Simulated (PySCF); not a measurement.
Several molecules and their computed UV-vis stick spectra, shuffled. Level of theory: TDDFT PBE0/def2-SVPD, vertical, gas phase, core orbitals frozen in the response (PySCF 2.14.0, density-fitted response routines). Geometries: GFN2-xTB; one conformer of each isolated species. Triplets are in the Tamm–Dancoff approximation.

A. `P[Si@H]1OCC[C@H]1C#C`
B. `C#C[C@@H]1CCO[Si@H]1P`
C. `CN1C[Si@@](N)(F)[SiH2]1`
D. `CC#C[C@@H]1CO[Si@@H]1P`
E. `CC#C[C@@H]1CO[Si@H]1P`

Lowest singlet levels (six at most, fewer where fewer were computed) with oscillator strengths:

1. 238 nm (f 0.029); 219 nm (f 0.002); 218 nm (f 0.001); 208 nm (f 0.011); 199 nm (f 0.037); 195 nm (f 0.000); T1 4.79 eV
2. 200 nm (f 0.010); 198 nm (f 0.004); 192 nm (f 0.005); 186 nm (f 0.060); 184 nm (f 0.053); 182 nm (f 0.018); T1 5.37 eV
3. 237 nm (f 0.076); 221 nm (f 0.002); 219 nm (f 0.001); 208 nm (f 0.012); 197 nm (f 0.029); 195 nm (f 0.003); T1 4.73 eV
4. 255 nm (f 0.005); 246 nm (f 0.015); 223 nm (f 0.013); 218 nm (f 0.022); 208 nm (f 0.035); 201 nm (f 0.007); T1 4.47 eV
5. 203 nm (f 0.047); 199 nm (f 0.003); 190 nm (f 0.022); 186 nm (f 0.047); 184 nm (f 0.011); 183 nm (f 0.004); T1 5.30 eV

Problem. Match each spectrum to its molecule.

Solution. 1 = D, 2 = A, 3 = E, 4 = C, 5 = B.
- A: S1 at 6.20 eV, HOMO→LUMO (66%), HOMO→LUMO+6 (11%); Löwdin shares by element: HOMO carbon 70% or more, silicon 8% (atoms not listed hold the other 22%); LUMO silicon 25%, phosphorus 20%, hydrogen 11% or more, carbon 6% or more (atoms not listed hold the other 37%); HOMO -7.31 and LUMO 0.12 eV.
- B: S1 at 6.12 eV, HOMO→LUMO (71%), HOMO-1→LUMO+1 (10%); Löwdin shares by element: HOMO carbon 48% or more, phosphorus 15%, silicon 9% (atoms not listed hold the other 28%); LUMO silicon 26%, phosphorus 24%, hydrogen 8% or more, carbon 7% or more (atoms not listed hold the other 35%); HOMO -7.28 and LUMO 0.08 eV.
- C: S1 at 4.86 eV, HOMO→LUMO (68%), HOMO→LUMO+1 (31%); Löwdin shares by element: HOMO nitrogen 52% or more, carbon 17%, silicon 9% or more (atoms not listed hold the other 22%); LUMO silicon 55%, nitrogen 8% or more, carbon 7% or more (atoms not listed hold the other 30%); HOMO -6.31 and LUMO -0.23 eV.
- D: S1 at 5.20 eV, HOMO→LUMO (97%); Löwdin shares by element: HOMO carbon 69% or more, silicon 8% (atoms not listed hold the other 23%); LUMO silicon 34%, phosphorus 15%, carbon 10% or more, oxygen 10% (atoms not listed hold the other 31%); HOMO -6.79 and LUMO -0.47 eV.
- E: S1 at 5.23 eV, HOMO→LUMO (97%); Löwdin shares by element: HOMO carbon 70% or more, silicon 8% (atoms not listed hold the other 22%); LUMO silicon 33%, phosphorus 17%, carbon 10% or more, oxygen 9% (atoms not listed hold the other 30%); HOMO -6.81 and LUMO -0.54 eV.
A and B have S1 within 0.09 eV of each other; their strongest listed levels stand at 6.66 eV (f 0.060) and 6.12 eV (f 0.047).
D and E have S1 within 0.03 eV of each other; their strongest listed levels stand at 6.24 eV (f 0.037) and 5.23 eV (f 0.076).

Time and hardware: 5 timed runs behind this (TDDFT PBE0/def2-SVPD; inputs of 16 to 17 atoms) took 76 s to 1.8 min of wall time each (median 1.7 min), on one thread of Arm Neoverse N1 or Arm Neoverse V1. The hosts were shared with other jobs.
